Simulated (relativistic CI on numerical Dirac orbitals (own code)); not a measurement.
**Slater and spin-orbit integrals, Fl⁶¹⁺**

Calculated at this level of theory: Dirac-Coulomb-Breit CI, separate exchange-only KLI orbitals for each configuration, QED by a radiative potential, unscaled Slater integrals (own radial code, finite nucleus).

Slater integrals F^k, G^k are unscaled and averaged over j, outside the closed core [Ar] 3d10 4p6 4d10; ζ comes from projecting the Hamiltonian with its Breit term on Σ l·s of the shell.

- 4s2 4f7: F^2(4f,4f) = 477030, F^4(4f,4f) = 313350, F^6(4f,4f) = 229970, ζ(4f) = 106950 cm⁻¹; <r>(4f) = 0.2238, <r^2>(4f) = 0.05676 (bohr units).
- 4s2 4f6 5s: F^2(4f,4f) = 479280, F^4(4f,4f) = 314910, F^6(4f,4f) = 231140, ζ(4f) = 108140, G^3(4f,5s) = 68628 cm⁻¹; <r>(4f) = 0.2229, <r^2>(4f) = 0.05629, <r>(5s) = 0.3831, <r^2>(5s) = 0.1644 (bohr units).
- 4s2 4f5 5s2: F^2(4f,4f) = 481630, F^4(4f,4f) = 316550, F^6(4f,4f) = 232370, ζ(4f) = 109340 cm⁻¹; <r>(4f) = 0.222, <r^2>(4f) = 0.05581 (bohr units).

Averages of the first 6 configurations, taken without configuration mixing, which lowers the lowest level and can move excited configurations by several eV; other configurations of the list can lie among them:

| Configuration | Parity | States | Average energy above the lowest level (eV) |
| --- | --- | --- | --- |
| 4s2 4f7 | odd | 3432 | 153.8 |
| 4s2 4f6 5s | even | 6006 | 789.3 |
| 4s2 4f5 5s2 | odd | 2002 | 1444.0 |
| 4s 4f8 | even | 6006 | 2343.0 |
| 4f9 | odd | 2002 | 4537.5 |
| 4f7 5s2 | odd | 3432 | 5833.6 |

Time and hardware: the run behind this needed 1.5 s of wall time on one thread (processor not recorded).
